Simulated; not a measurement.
Cm2+, configuration [Rn] 5f6 6d2 (not the ground configuration).

Method: Dirac Kohn-Sham, PBE, spin-unpolarised, spherical densities, finite nucleus; open shells fill j = l - 1/2 first; Fermi nuclear charge, rms radius 5.8153 fm; computed with a radial shooting solver on a logarithmic mesh with Libxc functionals.

Energy parts (eV):
part                       energy
total                  -852766.04
kinetic                1068312.17
electron-nucleus      -2221154.16
Hartree                 314158.15
exchange-correlation    -14082.21

Orbitals (lengths in bohr, moments of r in powers of bohr; r(90%) holds 90 % of the orbital's charge):
orbital	occ.	eigenvalue (eV)	<1/r>	r(90%)
1s1/2	2	-128379.6	132.4	0.0238
2s1/2	2	-24390.38	33.81	0.0840
2p1/2	2	-23584.71	33.83	0.0724
2p3/2	4	-18845.74	23.94	0.0868
3s1/2	2	-6257.437	12.25	0.204
3p1/2	2	-5883.185	12.17	0.196
3p3/2	4	-4779.140	9.547	0.223
3d3/2	4	-4183.874	9.450	0.199
3d5/2	6	-3965.410	8.946	0.206
4s1/2	2	-1649.865	5.256	0.428
4p1/2	2	-1477.583	5.150	0.429
4p3/2	4	-1183.549	4.251	0.482
4d3/2	4	-909.0292	4.075	0.486
4d5/2	6	-855.7421	3.898	0.502
4f5/2	6	-494.3531	3.647	0.501
4f7/2	8	-479.9649	3.581	0.509
5s1/2	2	-389.8267	2.364	0.866
5p1/2	2	-320.4871	2.254	0.903
5p3/2	4	-247.2094	1.916	1.01
5d3/2	4	-145.0616	1.699	1.14
5d5/2	6	-134.0689	1.630	1.18
5f5/2	6	-24.5930	1.135	1.85
5f7/2	0	-23.1147	1.106	1.90
6s1/2	2	-72.2838	1.005	1.90
6p1/2	2	-51.3945	0.8971	2.12
6p3/2	4	-38.9811	0.7540	2.47
6d3/2	2	-16.1375	0.5195	3.68
6d5/2	0	-15.2222	0.4941	3.85

The highest occupied level is 6d3/2 at -16.138 eV. The configuration is held as typed, so some empty levels lie below it. Summed over all electrons, <r^2> = 61.48 bohr^2, which gives a Langevin (diamagnetic) susceptibility term of -48.7 x 10^-6 cm^3/mol. The electron density at the nucleus is 8.671e+06 e/bohr^3.

The run behind this needed 0.18 s of wall time on one thread of Arm Neoverse V2. The host was shared with other jobs, which can slow a run.
